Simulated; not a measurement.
Reaction (substitution at a C–Ga bond): `[CH3][GaH][CH2]O` + `NBF` → `OCNBF` + `[CH3][GaH2]`

Gas-phase electronic energies from the program, PBE0-D4/def2-TZVP geometries. CBS: MP2 limit from def2 TZ/QZ plus the TZ coupled-cluster correction, frozen cores. This one scheme is used for every species. For Ga outer-core shells are correlated without core-valence functions, which leaves a few kJ/mol of doubt a bond. Scalar relativity is left out up to krypton. One conformer a species, not always the lowest.

| level | ΔE (kcal/mol) |
| --- | --- |
| HF/def2-TZVPP | 0.3 |
| MP2/def2-QZVPP | 5.8 |

**Question.** What does CCSD(T)/CBS give? (Estimate.)

**Answer.** Computed: +5.5 kcal/mol. The listed levels differ from it by -5.2, 0.3 kcal/mol.

Largest T1 diagnostic among the species: 0.012.

From PBE to PBE0 (25 % exact exchange), in def2-TZVPP and without D4, ΔE moves by −1.0 kcal/mol. In def2-TZVPP, CCSD(T) changes the Hartree–Fock value by +4.0 kcal/mol (the triples alone add +0.4 kcal/mol) and MP2 changes it by +4.8 kcal/mol.

CCSD(T)/CBS has its own doubt, a few kJ/mol and more with outer-core shells, so smaller differences from it don't rank the levels.

Wall times of runs on species here (6 to 11 atoms): PBE0-D4/def2-TZVPP single point (4 runs), 0.45 to 4.5 s each on 2 to 4 threads; CCSD(T)/def2-QZVPP single point, 2.8 min on 2 threads. They ran on Arm Neoverse N1 or Arm Neoverse V2 (where recorded). Some hosts were shared, so the times are rough. The program was a development build.
